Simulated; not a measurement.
Species: Cm. Configuration: [Rn] 5f(up 3.5, down 3.5) 6d(up 0.5, down 0.5) 7s2 (fractional occupations, a model configuration).

Calculated with a radial shooting solver on a logarithmic mesh with Libxc functionals: scalar-relativistic Kohn-Sham, PBEsol, spin-polarised, spherical densities, finite nucleus; Fermi nuclear charge, rms radius 5.8153 fm.

Energy parts (eV):
| part | energy |
|---|---|
| total | -848773.59 |
| kinetic | 1015514.38 |
| electron-nucleus | -2164362.24 |
| Hartree | 313743.37 |
| exchange-correlation | -13669.11 |

Orbitals (lengths in bohr, moments of r in powers of bohr):
| orbital | occ. | eigenvalue (eV) | <r^4> | <r> | <r^2> |
|---|---|---|---|---|---|
| 1s | 2 | -128661.9 | 1.559e-07 | 0.01281 | 0.0002318 |
| 2s | 2 | -24462.51 | 0.00002089 | 0.05373 | 0.003443 |
| 2p | 6 | -20023.22 | 0.00001986 | 0.05065 | 0.003149 |
| 3s | 2 | -6264.167 | 0.0007347 | 0.1387 | 0.02206 |
| 3p | 6 | -5043.832 | 0.0009049 | 0.1439 | 0.02405 |
| 3d | 10 | -4050.130 | 0.0007026 | 0.1312 | 0.02010 |
| 4s | 2 | -1638.091 | 0.01452 | 0.2990 | 0.1009 |
| 4p | 6 | -1239.938 | 0.02058 | 0.3238 | 0.1190 |
| 4d | 10 | -862.1496 | 0.02551 | 0.3352 | 0.1291 |
| 4f | 14 | -470.4520 | 0.02739 | 0.3275 | 0.1250 |
| 5s | 2 | -373.4440 | 0.2468 | 0.6133 | 0.4203 |
| 5p | 6 | -247.4462 | 0.4114 | 0.6922 | 0.5376 |
| 5d | 10 | -121.0199 | 0.8115 | 0.8044 | 0.7345 |
| 5f | 7 | -6.8321 | 8.197 | 1.231 | 1.876 |
| 6s | 2 | -55.9461 | 5.871 | 1.345 | 2.020 |
| 6p | 6 | -25.9957 | 15.44 | 1.682 | 3.190 |
| 6d | 1 | -2.0417 | 327.1 | 3.183 | 12.39 |
| 7s | 2 | -4.5477 | 426.6 | 3.813 | 16.48 |

The highest occupied level is 6d at -2.042 eV. The electron density at the nucleus is 9.637e+06 e/bohr^3 (large components only).

Time and hardware: the calculation behind this took 0.49 s of wall time on one thread (processor not recorded).
